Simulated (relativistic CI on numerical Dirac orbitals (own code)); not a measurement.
**Inner-shell lines of At LXII**

These numbers are calculated, not measured: Dirac-Coulomb-Breit CI, orbitals from a KLI potential per configuration, model QED (radiative potential, 1s self-energy scaled to tabulated hydrogen-like ionisation energies), valence Slater integrals scaled by 0.85 (own radial code, finite nucleus).

Configurations in the expansion (outside the closed core 1s2 2p6 3s2 3p6): 2s²3d⁶, 2s3d⁶4p. Levels of other configurations are missing.

The table holds the strongest lines. The upper levels have an inner-shell vacancy. Auger decay, open to those above the ionisation limit, is not computed, and radiative decays to configurations outside the model are missing too. Absolute energies can be off by a few tenths of a per cent, and at this charge the scaling can make term splittings too narrow, so close lines can change order. LS names give the leading component, which can be well under half, for lower levels too. Brackets number the levels in order of energy.

| E (eV) | Upper | Lower | A (s⁻¹) | gA (s⁻¹) |
| --- | --- | --- | --- | --- |
| 17603.0 | 2s3d⁶4p ³G°5 [36] | 2s²3d⁶ ³F4 [1] | 2.29e+14 | 2.52e+15 |
| 17607.1 | 2s3d⁶4p ³D°3 [38] | 2s²3d⁶ ³P2 [2] | 2.32e+14 | 1.62e+15 |
| 17607.8 | 2s3d⁶4p ³H°6 [49] | 2s²3d⁶ ³G5 [8] | 1.62e+14 | 2.10e+15 |
| 17608.6 | 2s3d⁶4p ⁵F°5 [47] | 2s²3d⁶ ⁵D4 [4] | 2.05e+14 | 2.25e+15 |
| 17609.3 | 2s3d⁶4p ³I°7 [50] | 2s²3d⁶ ³H6 [7] | 2.33e+14 | 3.50e+15 |
| 17613.7 | 2s3d⁶4p ³G°5 [75] | 2s²3d⁶ ¹G4 [12] | 2.25e+14 | 2.48e+15 |
| 17614.5 | 2s3d⁶4p ³F°4 [62] | 2s²3d⁶ ³D3 [10] | 1.96e+14 | 1.77e+15 |
| 17615.9 | 2s3d⁶4p ³H°6 [114] | 2s²3d⁶ ³H5 [20] | 1.99e+14 | 2.59e+15 |
| 17616.4 | 2s3d⁶4p ⁵I°5 [112] | 2s²3d⁶ ³H4 [18] | 1.79e+14 | 1.97e+15 |
| 17617.4 | 2s3d⁶4p ³I°7 [119] | 2s²3d⁶ ¹I6 [21] | 2.34e+14 | 3.51e+15 |
| 17618.4 | 2s3d⁶4p ³G°5 [147] | 2s²3d⁶ ³F4 [27] | 2.29e+14 | 2.52e+15 |
| 17621.2 | 2s3d⁶4p ³H°6 [120] | 2s²3d⁶ ¹I6 [21] | 1.24e+14 | 1.61e+15 |
| 17623.2 | 2s3d⁶4p ³F°3 [155] | 2s²3d⁶ ¹D2 [28] | 2.30e+14 | 1.61e+15 |
| 17627.3 | 2s3d⁶4p ³H°5 [250] | 2s²3d⁶ ¹G4 [31] | 2.33e+14 | 2.56e+15 |
| 17629.8 | 2s3d⁶4p ³F°4 [67] | 2s²3d⁶ ³G5 [8] | 1.96e+14 | 1.76e+15 |
| 17634.5 | 2s3d⁶4p ³D°3 [153] | 2s²3d⁶ ³F4 [27] | 2.34e+14 | 1.64e+15 |
| 17636.5 | 2s3d⁶4p ¹H°5 [139] | 2s²3d⁶ ¹I6 [21] | 1.76e+14 | 1.94e+15 |
| 17847.9 | 2s3d⁶4p ⁵D°4 [167] | 2s²3d⁶ ⁵D4 [4] | 1.78e+14 | 1.61e+15 |
| 17849.9 | 2s3d⁶4p ³F°4 [176] | 2s²3d⁶ ³G5 [8] | 1.99e+14 | 1.79e+15 |
| 17851.5 | 2s3d⁶4p ³H°6 [178] | 2s²3d⁶ ³H6 [7] | 1.84e+14 | 2.39e+15 |
| 17855.4 | 2s3d⁶4p ³H°5 [280] | 2s²3d⁶ ³H5 [20] | 1.51e+14 | 1.67e+15 |
| 17855.5 | 2s3d⁶4p ³G°4 [281] | 2s²3d⁶ ³H5 [20] | 2.13e+14 | 1.91e+15 |
| 17856.7 | 2s3d⁶4p ³H°6 [283] | 2s²3d⁶ ¹I6 [21] | 1.66e+14 | 2.16e+15 |
| 17856.9 | 2s3d⁶4p ¹H°5 [284] | 2s²3d⁶ ¹I6 [21] | 2.22e+14 | 2.44e+15 |
| 17859.2 | 2s3d⁶4p ³G°5 [100] | 2s²3d⁶ ³F4 [1] | 2.12e+14 | 2.33e+15 |
| 17861.1 | 2s3d⁶4p ³H°5 [234] | 2s²3d⁶ ¹G4 [12] | 1.92e+14 | 2.11e+15 |
| 17862.7 | 2s3d⁶4p ³G°3 [343] | 2s²3d⁶ ³F2 [26] | 2.51e+14 | 1.76e+15 |
| 17863.1 | 2s3d⁶4p ³I°7 [195] | 2s²3d⁶ ³H6 [7] | 2.08e+14 | 3.12e+15 |
| 17865.8 | 2s3d⁶4p ¹F°3 [373] | 2s²3d⁶ ¹G4 [31] | 2.52e+14 | 1.76e+15 |
| 17866.0 | 2s3d⁶4p ⁵F°5 [186] | 2s²3d⁶ ⁵D4 [4] | 1.81e+14 | 1.99e+15 |
| 17866.7 | 2s3d⁶4p ³F°4 [382] | 2s²3d⁶ ³F3 [33] | 2.00e+14 | 1.80e+15 |
| 17867.5 | 2s3d⁶4p ³H°5 [326] | 2s²3d⁶ ¹G4 [24] | 1.57e+14 | 1.72e+15 |
| 17867.6 | 2s3d⁶4p ³G°5 [375] | 2s²3d⁶ ¹G4 [31] | 2.41e+14 | 2.65e+15 |
| 17867.6 | 2s3d⁶4p ³I°7 [306] | 2s²3d⁶ ¹I6 [21] | 1.95e+14 | 2.92e+15 |
| 17869.0 | 2s3d⁶4p ³G°5 [347] | 2s²3d⁶ ³F4 [27] | 1.97e+14 | 2.17e+15 |

Cost: the calculation behind this took 0.67 s (wall time) on one thread (processor not recorded).
